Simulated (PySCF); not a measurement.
C4H2BrOP3.
Bonds: O1–C2 (double), C2–C3, C3–P4 (aromatic), P4–C5 (aromatic), C5–P6 (aromatic), P6–C7 (aromatic), C7–Br8, C7–P9 (aromatic), C3–P9 (aromatic). Hydrogens: H10 on C2; H11 on C5.

Computed with PySCF at PBE0/pcSseg-1 and PBE0/def2-SVPD, non-relativistic, on one gas-phase PBE0-D3(BJ)/def2-SVP geometry that isn't relaxed in the solvent. The solvent is an IEF-PCM continuum (Bondi radii, 1.10 Å for H, scaled by 1.2). Only the electrostatic response of the medium enters. Spin–orbit coupling is left out although an atom past zinc is present.

Gas phase at PBE0/pcSseg-1: HOMO -7.62 eV, LUMO -3.59 eV, dipole 2.11 D.

Q: What does the continuum do to the energy, the frontier levels and the dipole at PBE0/pcSseg-1 in tetrahydrofuran and water?

A: 
```csv
solvent,ε,E(solvent) − E(gas) (kcal/mol),polarisation term (kcal/mol),distortion of the solute (kcal/mol),HOMO (eV),LUMO (eV),dipole (D)
tetrahydrofuran,7.426,-4.61,-5.35,0.74,-7.43,-3.37,2.67
water,78.36,-5.75,-6.92,1.17,-7.39,-3.34,2.81
```

The polarisation term is half the interaction of the solute with the surface charges that it induces; the rest is the cost of distorting the solute's density. The sum is the electrostatic part of solvation alone. From tetrahydrofuran to water the lowering changes by a factor 1.25, Onsager's factor (ε − 1)/(2ε + 1) by 1.21 and ε itself by 10.6.

Q: Which radius a makes the point-dipole formula ΔE = −[(ε − 1)/(2ε + 1)]·μ²/a³ give the value in water, with the gas-phase dipole?

A: μ = 0.829 au and |ΔE| = 0.00916 Eh give a = 1.76 Å; the farthest nucleus lies 3.82 Å from the centroid of the nuclei, so such a sphere wouldn't even hold the nuclei. The formula assumes a rigid point dipole at the centre of a sphere.

Q: Which Mulliken charges (PBE0/pcSseg-1) respond most in tetrahydrofuran (means over atoms taken as equivalent)?

A: 
| atoms | environment | gas (e) | solvent (e) | change |
| --- | --- | --- | --- | --- |
| O1 | aldehyde oxygen | -0.342 | -0.392 | -0.050 |
| H10 | formyl hydrogen | +0.095 | +0.117 | +0.022 |
| P4 | phosphorus bonded to 2 C | +0.627 | +0.608 | -0.019 |
| H11 | aromatic hydrogen | +0.199 | +0.218 | +0.019 |
| Br8 | aryl bromine | -0.015 | -0.031 | -0.016 |
| P9 | phosphorus bonded to 2 C | +0.652 | +0.663 | +0.011 |
| C2 | aldehyde carbon | +0.340 | +0.351 | +0.011 |
| C5 | aromatic CH carbon | -0.701 | -0.693 | +0.008 |
| C7 | aromatic C–Br carbon | -0.680 | -0.674 | +0.006 |
| P6 | phosphorus bonded to 2 C | +0.621 | +0.625 | +0.004 |
| C3 | substituted aromatic carbon | -0.796 | -0.792 | +0.004 |

Q: Which Mayer bond orders change most in tetrahydrofuran?

A: 
| bond | length (Å) | gas | solvent | change |
| --- | --- | --- | --- | --- |
| O1–C2 | 1.205 | 1.999 | 1.967 | -0.032 |
| P4–C5 | 1.725 | 1.314 | 1.332 | +0.018 |
| C2–C3 | 1.493 | 0.985 | 1.002 | +0.017 |
| C7–Br8 | 1.901 | 1.038 | 1.025 | -0.013 |
| C3–P4 | 1.750 | 1.211 | 1.202 | -0.009 |
| C5–P6 | 1.730 | 1.290 | 1.299 | +0.009 |
| C5–H11 | 1.100 | 0.928 | 0.920 | -0.008 |
| P6–C7 | 1.740 | 1.218 | 1.213 | -0.005 |

Q: How do the nuclear quadrupole coupling constants eQVzz/h respond in tetrahydrofuran?

A: 
```json
{"nucleus": "17O at O1", "Q (barn)": "-0.0256", "gas (MHz)": "11.80", "solvent (MHz)": "11.46", "η gas": "0.52", "η solvent": "0.45"}
{"nucleus": "79Br at Br8", "Q (barn)": "0.313", "gas (MHz)": "593.46", "solvent (MHz)": "586.19", "η gas": "0.07", "η solvent": "0.06"}
```

Gas phase at PBE0/def2-SVPD: HOMO -7.62 eV, LUMO -3.61 eV, dipole 2.23 D.

Q: What does the continuum do to the energy, the frontier levels and the dipole at PBE0/def2-SVPD in tetrahydrofuran?

A: 
| solvent | ε | E(solvent) − E(gas) (kcal/mol) | polarisation term (kcal/mol) | distortion of the solute (kcal/mol) | HOMO (eV) | LUMO (eV) | dipole (D) |
| --- | --- | --- | --- | --- | --- | --- | --- |
| tetrahydrofuran | 7.426 | -4.64 | -5.50 | 0.86 | -7.43 | -3.41 | 2.91 |

Q: How does the static polarisability (PBE0/def2-SVPD, frozen core, with the continuum's full static response) change?

A: 
| medium | isotropic (au) | principal values (au) | ⟨r²⟩ of the electrons (bohr²) |
| --- | --- | --- | --- |
| gas | 151.4 | 84.3, 158.8, 211.0 | 2866.4 |
| tetrahydrofuran | 220.2 | 117.3, 235.3, 307.9 | 2869.0 |

The isotropic value in tetrahydrofuran is 1.45 times the gas-phase one; no cavity-field correction is applied. ⟨r²⟩ is taken about the centre of nuclear charge.

Shape of the structure used: `[O:1]=[CH:2][c:3]1[p:4][cH:5][p:6][c:7]([Br:8])[p:9]1`: O1–C2–C3–P4 -1°.

Wall time of the runs with 11 atoms in the input: PBE0/pcSseg-1 NMR shielding (3 runs), 37 to 47 s each; TDDFT PBE0/def2-SVPD (2 runs), 44 s to 7.2 min each. They ran on one thread of Arm Neoverse V1. Each time covers all that its run computed. The hosts were shared with other jobs.
